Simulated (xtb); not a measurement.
Relaxation of [Ge3H7]+ (intended: bonds 2 Ge–Ge, 7 Ge–H; torsions set: Ge1-Ge2-Ge3-H8 = 90 deg, H4-Ge1-Ge2-Ge3 = 60 deg). Method: GFN2-xTB as run in xtb 6.7.1.

```bash
xtb start.xyz --gfn 2 --chrg 1 --uhf 0 --ohess vtight --cycles 600 --iterations 500
```

```xyz
10

Ge    -1.640212     1.062884    -1.060454
Ge    -0.299223    -0.892548    -0.142662
Ge     1.746187    -0.275067     1.088719
H     -1.150135     2.140332    -2.081243
H     -3.100374     1.583809    -0.828704
H     -1.509537    -1.457132     0.611291
H     -0.326504    -1.652840    -1.467593
H      1.330235    -0.116079     2.514093
H      2.222869     0.999475     0.470442
H      2.726719    -1.392694     0.896112
```

Output:

```
   -------------------------------------------------
          |                Calculation Setup                |
           -------------------------------------------------

          program call               : xtb start.xyz --gfn 2 --chrg 1 --uhf 0 --ohess vtight --cycles 600 --iterations 500
          coordinate file            : start.xyz


           -------------------------------------------------
          |                 G F N 2 - x T B                 |
           -------------------------------------------------

        Reference                      10.1021/acs.jctc.8b01176
      * Hamiltonian:
        H0-scaling (s, p, d)           1.850000    2.230000    2.230000
        zeta-weighting                 0.500000
      * Dispersion:
        s8                             2.700000
        a1                             0.520000
        a2                             5.000000
        s9                             5.000000
      * Repulsion:
        kExp                           1.500000    1.000000
        rExp                           1.000000
      * Coulomb:
        alpha                          2.000000
        third order                    shell-resolved
        anisotropic                    true
        a3                             3.000000
        a5                             4.000000
        cn-shift                       1.200000
        cn-exp                         4.000000
        max-rad                        5.000000


          ...................................................
          :                      SETUP                      :
          :.................................................:
          :  # basis functions                  37          :
          :  # atomic orbitals                  34          :
          :  # shells                           16          :
          :  # electrons                        18          :
          :  max. iterations                   500          :
          :  Hamiltonian                  GFN2-xTB          :
          :  restarted?                      false          :
          :  GBSA solvation                  false          :
          :  PC potential                    false          :
          :  electronic temp.          300.0000000     K    :
          :  accuracy                    1.0000000          :
          :  -> integral cutoff          0.2500000E+02      :
          :  -> integral neglect         0.1000000E-07      :
          :  -> SCF convergence          0.1000000E-05 Eh   :
          :  -> wf. convergence          0.1000000E-03 e    :
          :  Broyden damping             0.4000000          :
          :  net charge                          1          :
          :  unpaired electrons                  0          :
          ...................................................

 iter      E             dE          RMSdq      gap      omega  full diag
   1     -8.9105096 -0.891051E+01  0.154E+01    2.62       0.0  T
   2     -8.9301551 -0.196455E-01  0.992E+00    2.66       1.0  T
   3     -8.8702434  0.599117E-01  0.499E+00    3.15       1.0  T
   4     -8.9330839 -0.628405E-01  0.244E+00    2.66       1.0  T
   5     -8.9356452 -0.256126E-02  0.763E-01    2.87       1.0  T
   6     -8.9358721 -0.226874E-03  0.520E-01    2.87       1.0  T
   7     -8.9361523 -0.280262E-03  0.112E-01    2.92       1.0  T
   8     -8.9361758 -0.234417E-04  0.260E-02    2.92       1.2  T
   9     -8.9361765 -0.738167E-06  0.397E-03    2.92       8.0  T
  10     -8.9361765 -0.104626E-07  0.830E-04    2.92      38.1  T
  11     -8.9361765 -0.287281E-09  0.259E-04    2.92     122.2  T

   *** convergence criteria satisfied after 11 iterations ***

         #    Occupation            Energy/Eh            Energy/eV
      -------------------------------------------------------------
         1        2.0000           -0.8418027             -22.9066
       ...           ...                  ...                  ...
         3        2.0000           -0.7914533             -21.5365
         4        2.0000           -0.6189142             -16.8415
         5        2.0000           -0.6139873             -16.7074
         6        2.0000           -0.6126680             -16.6715
         7        2.0000           -0.6068212             -16.5124
         8        2.0000           -0.5914663             -16.0946
         9        2.0000           -0.5858456             -15.9417 (HOMO)
        10                         -0.4786231             -13.0240 (LUMO)
        11                         -0.4220774             -11.4853
        12                         -0.3723004             -10.1308
        13                         -0.3485841              -9.4855
        14                         -0.3340916              -9.0911
       ...                                ...                  ...
        34                          1.3705326              37.2941
[...]
     5   1 H    0.986 --     1 Ge   0.814     2 Ge   0.119
     6   1 H    0.997 --     2 Ge   0.777
     7   1 H    0.997 --     2 Ge   0.778
     8   1 H    0.994 --     3 Ge   0.808
     9   1 H    0.994 --     3 Ge   0.807
    10   1 H    0.976 --     3 Ge   0.809
 ---------------------------------------------------------------------------

Topologies differ in total number of bonds
Writing topology from bond orders to xtbtopo.mol

molecular dipole:
                 x           y           z       tot (Debye)
 q only:       -0.248       0.245      -0.143
   full:       -0.461       0.314      -0.282       1.588
molecular quadrupole (traceless):
                xx          xy          yy          xz          yz          zz
 q only:        5.413      -5.639      -3.157       8.191      -3.437      -2.256
  q+dip:        4.847      -6.169      -3.032       6.651      -3.990      -1.815
   full:        5.193      -4.408      -2.932       8.644      -2.389      -2.261

           -------------------------------------------------
          |                Geometry Summary                 |
           -------------------------------------------------

      molecular mass/u    :      224.9382357
   center of mass at/Å    :       -0.0571740      -0.0108942      -0.0402127
  moments of inertia/u·Å² :        0.1004932E+03   0.7127178E+03   0.7954410E+03
rotational constants/cm⁻¹ :        0.1677489E+00   0.2365260E-01   0.2119281E-01

 * 8 selected distances
Molecule has no symmetry elements
It seems to be the C1 point group

     #   Z          #   Z                                           value/Å
     2  32 Ge       3  32 Ge                                      2.4686157 (max)
     1  32 Ge       4   1 H                                       1.5580047
     1  32 Ge       5   1 H                                       1.5577195
     2  32 Ge       6   1 H                                       1.5274110
     2  32 Ge       7   1 H                                       1.5273592
     3  32 Ge       8   1 H                                       1.4970002
     3  32 Ge       9   1 H                                       1.4969278
     3  32 Ge      10   1 H                                       1.4942551 (min)

 * 2 distinct bonds (by element types)

   Z      Z             #   av. dist./Å        max./Å        min./Å
   1 H   32 Ge          7     1.5226682     1.5580047     1.4942551
  32 Ge  32 Ge          1     2.4686157     2.4686157     2.4686157

           -------------------------------------------------
          |               Frequency Printout                |
           -------------------------------------------------
 projected vibrational frequencies (cm⁻¹)
eigval :       -0.00    -0.00     0.00     0.00     0.00     0.00
eigval :       29.66    40.22    46.53   161.42   176.95   215.45
eigval :      242.05   327.24   435.84   442.76   564.19   564.57
eigval :      687.17   791.83   795.18   823.10   849.45  1654.93
eigval :     1752.22  1787.58  1858.17  1967.56  2056.47  2069.08
 reduced masses (amu)
   1: 63.74   2: 69.10   3: 68.52   4: 68.34   5: 67.22   6: 68.60   7:  4.55   8:  2.68
   9: 67.31  10: 70.14  11:  2.50  12: 70.27  13:  5.24  14:  4.30  15:  5.53  16:  6.01
  17:  4.07  18:  2.19  19:  2.67  20:  1.80  21:  1.78  22:  2.26  23:  2.56  24:  1.80
  25:  2.11  26:  1.69  27:  2.15  28:  1.23  29:  2.25  30:  2.23
 IR intensities (km·mol⁻¹)
   1:  1.01   2:  2.64   3:  3.87   4:  1.31   5:  0.67   6:  3.89   7:  0.04   8:  0.01
   9:  0.41  10: 15.30  11: 17.95  12:  7.39  13:  0.94  14: 16.49  15: 19.61  16: 10.19
  17:613.63  18:  6.22  19:349.57  20:140.25  21: 91.76  22:128.60  23:430.39  24:372.86
  25:366.92  26:191.67  27:428.72  28: 21.19  29:288.76  30:220.16
 Raman intensities (Ä⁴*amu⁻¹)
   1:  0.00   2:  0.00   3:  0.00   4:  0.00   5:  0.00   6:  0.00   7:  0.00   8:  0.00
   9:  0.00  10:  0.00  11:  0.00  12:  0.00  13:  0.00  14:  0.00  15:  0.00  16:  0.00
  17:  0.00  18:  0.00  19:  0.00  20:  0.00  21:  0.00  22:  0.00  23:  0.00  24:  0.00
  25:  0.00  26:  0.00  27:  0.00  28:  0.00  29:  0.00  30:  0.00
 output can be read by thermo (or use thermo option).
 writing <g98.out> molden fake output.
 recommended (thermochemical) frequency scaling factor: 1.0
           -------------------------------------------------
          |             Thermodynamic Functions             |
           -------------------------------------------------

c1  symmetry found (for desy threshold:  0.10E+00) used in thermo

          ...................................................
          :                      SETUP                      :
          :.................................................:
          :  # frequencies                          24      :
          :  # imaginary freq.                       0      :
          :  linear?                             false      :
          :  only rotor calc.                    false      :
          :  symmetry                               c1      :
          :  rotational number                       1      :
          :  scaling factor                  1.0000000      :
          :  rotor cutoff                   50.0000000 cm⁻¹ :
          :  imag. cutoff                  -20.0000000 cm⁻¹ :
          :.................................................:

    mode    ω/cm⁻¹     T·S(HO)/kcal·mol⁻¹    T·S(FR)/kcal·mol⁻¹   T·S(vib)
   ------------------------------------------------------------------------
       1     29.66    -1.74473 ( 11.02%)    -1.21092 ( 88.98%)    -1.26975
       2     40.22    -1.56469 ( 29.52%)    -1.12077 ( 70.48%)    -1.25182
       3     46.53    -1.47869 ( 42.86%)    -1.07764 ( 57.14%)    -1.24954
       4    161.42    -0.75523 ( 99.09%)    -0.70929 (  0.91%)    -0.75481
       5    176.95    -0.70374 ( 99.37%)    -0.68209 (  0.63%)    -0.70360
       6    215.45    -0.59541 ( 99.71%)    -0.62379 (  0.29%)    -0.59549
       7    242.05    -0.53301 ( 99.82%)    -0.58930 (  0.18%)    -0.53312
   ------------------------------------------------------------------------

   temp. (K)  partition function   enthalpy   heat capacity  entropy
                                   cal/mol     cal/K/mol   cal/K/mol   J/K/mol
 298.15  VIB  0.320E+04             4110.788     21.262     26.415
         ROT  0.577E+06              888.752      2.981     29.342
         INT  0.185E+10             4999.540     24.243     55.757
         TR   0.326E+28             1481.254      4.968     42.115
         TOT                        6480.7938    29.2114    97.8718   409.4957

       T/K    H(0)-H(T)+PV         H(T)/Eh          T*S/Eh         G(T)/Eh
   ------------------------------------------------------------------------
    298.15    0.103278E-01    0.566649E-01    0.465021E-01    0.101628E-01
   ------------------------------------------------------------------------

         :::::::::::::::::::::::::::::::::::::::::::::::::::::
         ::                  THERMODYNAMIC                  ::
         :::::::::::::::::::::::::::::::::::::::::::::::::::::
         :: total free energy          -8.886748383281 Eh   ::
         ::.................................................::
         :: total energy               -8.896911225318 Eh   ::
         :: zero point energy           0.046337101434 Eh   ::
         :: G(RRHO) w/o ZPVE           -0.036174259398 Eh   ::
         :: G(RRHO) contrib.            0.010162842037 Eh   ::
         :::::::::::::::::::::::::::::::::::::::::::::::::::::

optimized geometry written to: xtbopt.xyz


           -------------------------------------------------
          | TOTAL ENERGY               -8.896911225318 Eh   |
          | TOTAL ENTHALPY             -8.840246321561 Eh   |
          | TOTAL FREE ENERGY          -8.886748383281 Eh   |
          | GRADIENT NORM               0.000379349696 Eh/α |
          | HOMO-LUMO GAP               2.890625918235 eV   |
           -------------------------------------------------
```

xtb reports convergence, with a final gradient norm of 0.00038 Eh/bohr and no imaginary frequencies.
